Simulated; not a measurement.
Shift of the 1s eigenvalue on ionisation to the NIST ground configuration of the next ion, ion minus parent (eV) across the periodic table, ions of charge +4 in their NIST ground configurations, period by period with the f blocks last; some elements are not shown. Calculated with a radial shooting solver on a logarithmic mesh with Libxc functionals: scalar-relativistic Kohn-Sham, PBE, spin-polarised, spherical densities, finite nucleus; open shells are filled with parallel spins first (spin-orbit coupling, left out, can overturn this in heavy ions); Fermi nuclear charge, rms radius of each element as measured or else 0.836 A^(1/3) + 0.57 fm.

C -94.32  N -31.03  O -35.31  F -39.78  Ne -42.40
Mg -46.91  Al -49.22  Si -51.41  P -20.29  S -21.71  Cl -21.97  Ar -23.18
K -24.37  Ca -25.33  Sc -26.55  Ti -27.73  V -24.11  Cr -24.76  Mn -25.40  Fe -26.05  Co -26.68  Ni -26.61  Cu -27.27  Zn -27.92  Ga -28.56  Ge -29.19  As -17.54  Se -18.35  Br -17.57  Kr -18.30
Rb -19.00  Sr -19.51  Zr -20.94  Nb -17.32  Mo -17.85  Tc -18.39  Ru -18.93  Rh -19.47  Pd -19.68  Ag -20.23  Cd -20.77  In -21.31  Sn -21.85  Sb -14.63  Te -15.16  I -14.27  Xe -14.76
Cs -15.24  Ba -15.56  Lu -24.42  Hf -24.61  Ta -15.62  W -16.01  Re -16.40  Os -16.78  Ir -17.17  Pt -17.30  Au -17.70  Hg -18.09  Tl -18.48  Pb -18.87  Bi -14.08  Po -14.50  At -13.07  Rn -13.44
Fr -13.81  Ra -14.04  Lr -20.35  Rf -20.62  Db -13.83  Sg -14.13  Bh -14.43  Hs -14.73
La -16.05  Ce -16.53  Pr -22.72  Nd -16.83  Pm -17.01  Sm -23.19  Eu -17.38  Gd -17.57  Tb -17.77  Dy -17.94  Ho -18.12  Er -18.30  Tm -18.49  Yb -18.69
Ac -14.41  Th -14.78  Pa -17.30  U -17.55  Np -17.83  Pu -18.11  Am -18.39  Cm -18.67  Bk -18.96  Cf -18.96  Es -19.24  Fm -19.52  Md -19.80  No -20.08

Cost: 202 timed runs behind this took 0.03 to 2.8 s of wall time each (median 0.2 s), on one thread (processor not recorded).
